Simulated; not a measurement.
Computed with an electronic-structure code on PBE0-D4/def2-TZVP structures; ΔE is electronic, products minus reactants. CBS: MP2 limit from def2 TZ/QZ plus the TZ coupled-cluster correction, frozen cores. DFT in def2-TZVPP. B3LYP here is the variant with VWN-RPA as its local correlation; programs differ in this. Elements past krypton have def2 core potentials. For I outer-core shells are correlated without core-valence functions, which leaves a few kJ/mol of doubt a bond. One conformer a species, not always the lowest.

`FC([SiH3])I` + `N[Si](F)(F)S` → `N[Si](F)([SiH3])S` + `FC(F)I`  (formal exchange of groups at the Si–C bond)

Question: Is it downhill or uphill in electronic energy at CCSD(T)/CBS, and by how much? (Estimate.)

Answer: the program gave: Uphill: ΔE = +50.2 kcal/mol.

Question: What do these levels give: B3LYP-D4, B2PLYP, B3LYP, HF/def2-TZVPP, MP2/def2-TZVPP, SCS-MP2/def2-QZVPP? (Best estimate.)

Answer: The calculation gave: B3LYP-D4 46.2, B2PLYP 48.6, B3LYP 46.3, HF/def2-TZVPP 50.9, MP2/def2-TZVPP 51.8, SCS-MP2/def2-QZVPP 52.3 kcal/mol.

Largest T1 diagnostic among the species: 0.012.

From PBE to PBE0 (25 % exact exchange), in def2-TZVPP and without D4, ΔE moves by +2.8 kcal/mol.

Wall times of runs on species here (5 to 11 atoms): PBE0-D4/def2-TZVPP single point (4 runs), 1.7 to 4.6 s each; PBE0-D4/def2-TZVP vibrational analysis (3 runs), 48 to 93 s each. They ran on 2 to 4 threads of Arm Neoverse V1 or Intel Xeon Platinum 8175M (where recorded). Some hosts were shared with other jobs. The program was a development build.
